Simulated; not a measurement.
`[InH3]` + `NC([SiH3])[AsH2]` → `[AsH2][InH2]` + `NC[SiH3]`  (redistribution)

Calculated with an electronic-structure code (gas phase, PBE0-D4/def2-TZVP geometries, no zero-point term in ΔE). CCSD(T)/CBS adds triple-zeta CCSD(T) − MP2 to the extrapolated MP2 energy (def2 sets, frozen cores). DFT in def2-TZVPP. def2 core potentials past Kr. For As, In outer-core shells are correlated without core-valence functions, which leaves a few kJ/mol of doubt a bond. Scalar relativity is left out up to krypton. Each species was taken in one conformer, which may not be the lowest.

| species | ωB97M-V energy (Eh) |
| --- | --- |
| `[InH3]` | -191.82484 |
| `NC([SiH3])[AsH2]` | -2622.85398 |
| `[AsH2][InH2]` | -2428.20479 |
| `NC[SiH3]` | -386.51261 |

(1) Work out ΔE.

Largest T1 diagnostic among the species: 0.014.

## Answers

(1) ΔE = (-2428.20479) + (-386.51261) − (-191.82484) − (-2622.85398) = -0.03858 Eh = -101.3 kJ/mol. CCSD(T)/CBS gives -106.1 kJ/mol.

The D4 term adds +10.8 kJ/mol with B3LYP and +5.7 kJ/mol with PBE0; it sums over pairs of atoms, weighted by their polarisabilities, and B3LYP, whose exchange is more repulsive, gets the larger term. In def2-TZVPP, CCSD(T) changes the Hartree–Fock value by +16.6 kJ/mol (the triples alone add +2.6 kJ/mol) and MP2 changes it by +14.7 kJ/mol.

B3LYP here is the variant with VWN-RPA as its local correlation; programs differ in this.

Wall-clock times of runs on species here (4 to 12 atoms): PBE0-D4/def2-TZVPP single point (4 runs), 1.1 to 4.1 s each on 2 to 4 threads; PBE0-D4/def2-TZVP vibrational analysis (3 runs), 30 to 81 s each on 2 threads. They ran on Arm Neoverse V1 or Arm Neoverse V2 (where recorded). Some hosts were shared, so the times are rough. The program was a development build.
